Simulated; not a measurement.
Reactions of `C=CCCC(=O)OCC`.

Calculated with an electronic-structure code (gas phase, PBE0-D4/def2-TZVP geometries, no zero-point term in ΔE). CCSD(T)/CBS is the MP2 limit (def2-TZVPP, def2-QZVPP) plus CCSD(T) − MP2 in def2-TZVPP, frozen cores. This one scheme is used for every species. Double bonds are as drawn, so ΔE can hold a change between cis and trans. DFT in def2-TZVPP. One conformer a species, not always the lowest.

```json
{"reaction": "`C=CCCC(=O)OCC` + H₂S → `C=CCCS` + `CCOC=O`", "ωB97X-V (kJ/mol)": "44", "ωB97M-V (kJ/mol)": "44", "PBE0-D4 (kJ/mol)": "41", "CCSD(T)/CBS(def2) (kJ/mol)": "42"}
{"reaction": "`C=CCCC(=O)OCC` → `CCC(=O)CC(=O)CC`", "ωB97X-V (kJ/mol)": "-34", "ωB97M-V (kJ/mol)": "-31", "PBE0-D4 (kJ/mol)": "-34", "CCSD(T)/CBS(def2) (kJ/mol)": "-28"}
{"reaction": "`C=CCCC(=O)OCC` → `CCC(=O)/C=C(\\O)CC`", "ωB97X-V (kJ/mol)": "-43", "ωB97M-V (kJ/mol)": "-45", "PBE0-D4 (kJ/mol)": "-59", "CCSD(T)/CBS(def2) (kJ/mol)": "-41"}
{"reaction": "`C=CCCC(=O)OCC` + `BNC` → `BN(C)C=C` + `CCOC(=O)CC`", "ωB97X-V (kJ/mol)": "-2", "ωB97M-V (kJ/mol)": "-1", "PBE0-D4 (kJ/mol)": "-6", "CCSD(T)/CBS(def2) (kJ/mol)": "-2"}
{"reaction": "`C=CCCC(=O)OCC` → `CC(C)(C)C(=O)CC=O`", "ωB97X-V (kJ/mol)": "-2", "ωB97M-V (kJ/mol)": "0", "PBE0-D4 (kJ/mol)": "2", "CCSD(T)/CBS(def2) (kJ/mol)": "-1"}
{"reaction": "`C=CCCC(=O)OCC` → `CC(=O)/C=C(\\O)C(C)C`", "ωB97X-V (kJ/mol)": "-45", "ωB97M-V (kJ/mol)": "-47", "PBE0-D4 (kJ/mol)": "-62", "CCSD(T)/CBS(def2) (kJ/mol)": "-44"}
{"reaction": "`C=CCCC(=O)OCC` + `N[SiH3]` → `C=CN[SiH3]` + `CCOC(=O)CC`", "ωB97X-V (kJ/mol)": "4", "ωB97M-V (kJ/mol)": "6", "PBE0-D4 (kJ/mol)": "0", "CCSD(T)/CBS(def2) (kJ/mol)": "10"}
```

Largest T1 diagnostic: 0.015, for `CC(=O)/C=C(\O)C(C)C`.

Wall-clock times of runs on species here (3 to 21 atoms): PBE0-D4/def2-TZVPP single point (13 runs), 0.25 to 8.5 s each on 2 to 4 threads, plus one NVIDIA H100 GPU for 6 of the runs; CCSD(T)/def2-TZVPP single point (13 runs), 0.3 s to 4.1 min each on 2 to 4 threads, plus one NVIDIA H100 GPU for 7 of the runs. They ran on various AMD EPYC, Arm Neoverse and Intel Xeon processors (where recorded). Some hosts and some GPUs were shared with other jobs. The program was a development build.
